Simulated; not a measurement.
# Counterpoise correction, worked out

The pair of BF4⁻ (SMILES F[B-](F)(F)F, atoms 1–5) and CHF3 (SMILES FC(F)F, atoms 6–10), both closed shells, in one local arrangement (a lower one may exist), relaxed at PBE0-D4/def2-TZVPD:

```xyz
10
angstrom
F 0.9735 0.6634 -1.0643
B -0.0170 0.1459 -1.9292
F -0.9944 -0.4898 -1.1285
F -0.6051 1.1879 -2.6485
F 0.5554 -0.7840 -2.7988
F 0.8065 -1.1542 2.2073
C 0.0142 -0.1374 1.8357
F -1.1971 -0.3628 2.3670
F 0.4978 0.9745 2.4089
H -0.0337 -0.0435 0.7503
```

Program: an electronic-structure code. Basis: def2-TZVPPD. Cores are frozen in the correlated methods.

CCSD(T) total energies in eV:

| system | geometry | basis functions | energy |
| --- | --- | --- | --- |
| pair | pair | all | -20734.58595 |
| BF4⁻ | as in the pair | all (partner as ghosts) | -11540.01710 |
| CHF3 | as in the pair | all (partner as ghosts) | -9194.04470 |
| BF4⁻ | as in the pair | its own | -11539.99015 |
| CHF3 | as in the pair | its own | -9194.02791 |
| BF4⁻ | free (PBE0-D4 minimum) | its own | -11539.99759 |
| CHF3 | free (PBE0-D4 minimum) | its own | -9194.03986 |

Problem. Work out the interaction energy with and without the counterpoise correction, the superposition error, and the binding energy from the relaxed fragments.

Solution. Without correction: -20734.58595 − (-11539.99015) − (-9194.02791) = -0.56789 eV.
With correction (each fragment in the whole basis): -20734.58595 − (-11540.01710) − (-9194.04470) = -0.52415 eV = -12.09 kcal/mol.
The superposition error is the difference, 0.04374 eV, 8 % of the uncorrected value: each fragment borrows its partner's functions.
Deformation from the free shapes: 0.00744 eV for BF4⁻ and 0.01195 eV for CHF3.
Binding energy from relaxed fragments: -0.52415 + 0.00744 + 0.01195 = -0.50476 eV = -11.64 kcal/mol (electronic, without zero-point energy; negative means bound). For comparison, the corrected interaction energy by CCSD(T) at an estimated basis limit (MP2 extrapolated from triple and quadruple zeta, plus CCSD(T) − MP2 in triple zeta) is -0.545 eV; triple zeta with the correction binds less.

No T1 diagnostic of these runs exceeds 0.013.

For scale, one of the runs: CCSD(T)/def2-TZVPPD, 371 basis functions (an equivalent command: `dft run in.yaml --threads 2 --backend cuda`). Time: 32 s of wall clock on 2 CPU threads and a share of one NVIDIA H100; the host was shared. Peak host memory: 1.7 GiB.
